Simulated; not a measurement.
All-electron atom: the berkelium ion Bk5+ in [Rn] 5f6. Calculated with a radial shooting solver on a logarithmic mesh with Libxc functionals: Dirac Kohn-Sham, PBE, spin-unpolarised, spherical densities, point nucleus; open shells fill j = l - 1/2 first.

Unscreened Slater integrals over Kohn-Sham orbitals (eV). Large and small components are both included. Empty in this configuration: 5f7/2.

F0(5f5/2,5f5/2): 23.073
F2(5f5/2,5f5/2): 11.650
F4(5f5/2,5f5/2): 7.6694
F0(5f5/2,6p3/2): 17.622
F2(5f5/2,6p3/2): 7.5845
G2(5f5/2,6p3/2): 4.3831
G4(5f5/2,6p3/2): 3.3665
F0(5f5/2,6p1/2): 19.378
G2(5f5/2,6p1/2): 6.2532
F0(5f5/2,6s1/2): 20.529
G3(5f5/2,6s1/2): 6.2124
F0(5f5/2,5f7/2): 22.837
F2(5f5/2,5f7/2): 11.527
F4(5f5/2,5f7/2): 7.5852
G2(5f5/2,5f7/2): 11.510
G4(5f5/2,5f7/2): 7.5760
G6(5f5/2,5f7/2): 5.5833
F0(6p3/2,6p3/2): 15.381
F2(6p3/2,6p3/2): 8.4922
F0(6p3/2,6p1/2): 16.299
G2(6p3/2,6p1/2): 8.3597
F0(6p3/2,6s1/2): 16.834
G1(6p3/2,6s1/2): 9.9487
F0(6p3/2,5f7/2): 17.533
F2(6p3/2,5f7/2): 7.6569
G2(6p3/2,5f7/2): 4.5643
G4(6p3/2,5f7/2): 3.4833
F0(6p1/2,6p1/2): 17.510
F0(6p1/2,6s1/2): 18.237
G1(6p1/2,6s1/2): 12.628
F0(6p1/2,5f7/2): 19.256
G4(6p1/2,5f7/2): 4.7436
F0(6s1/2,6s1/2): 19.096
F0(6s1/2,5f7/2): 20.382
G3(6s1/2,5f7/2): 6.3350
F0(5f7/2,5f7/2): 22.610
F2(5f7/2,5f7/2): 11.415
F4(5f7/2,5f7/2): 7.5101
F6(5f7/2,5f7/2): 5.5337

Time and hardware: the calculation behind this took 0.18 s on one thread (processor not recorded).
